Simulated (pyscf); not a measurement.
HC≡C–CH₂–CH=C=O (SMILES C#CCC=C=O) -> C₅H₄O (SMILES O=C1C=CC=C1), a rearrangement (singlet surface; C–H broken, C–C, C–H formed). PySCF, gas phase, ωB97X-D3(BJ)/def2-SVP geometries. Energies in kJ/mol from the reactant's lowest minimum found.

Small-basis levels: PySCF, no dispersion term, spherical d functions. AM1 to PM7: differences of heats of formation from MOPAC. Cost: rough CPU time relative to B3LYP/6-31G*, from shared machines.

```tsv
level	barrier	reaction energy	cost
HF/3-21G	533.7	-114.0	0.05
MP2/6-31G*	307.4	-143.1	0.1
BP86/6-31G*	251.7	-154.3	2
B3LYP/LANL2DZ	323.1	-157.3	0.7
B3LYP/6-31G*	311.1	-150.3	1
M06-2X/6-31G*	341.1	-148.1	3
B3LYP/6-311+G**	326.1	-127.2	1
PBE/def2-SVP	247.4	-150.3	2
AM1	420.6	-100.0	–
PM3	[?]	-118.0	–
PM6	387.3	-99.7	–
PM7	401.1	-103.6	–
ωB97M-D3(BJ)/def2-TZVP	[?]	-135.0	–
```

Task: What belongs in the gaps?

Result: 
- PM3, barrier: 375.6
- ωB97M-D3(BJ)/def2-TZVP, barrier: 351.5

Against the last row the barrier runs from -104.1 (PBE/def2-SVP) to +182.2 kJ/mol (HF/3-21G). ωB97M-D3(BJ)/def2-TZVP has limits of its own. One saddle was located; it need not be the lowest between these sides. The saddle's closed-shell solution is unstable to symmetry breaking (both minima are stable), so a lower broken-symmetry solution exists there. The barriers are for the closed-shell solution and may be too high.
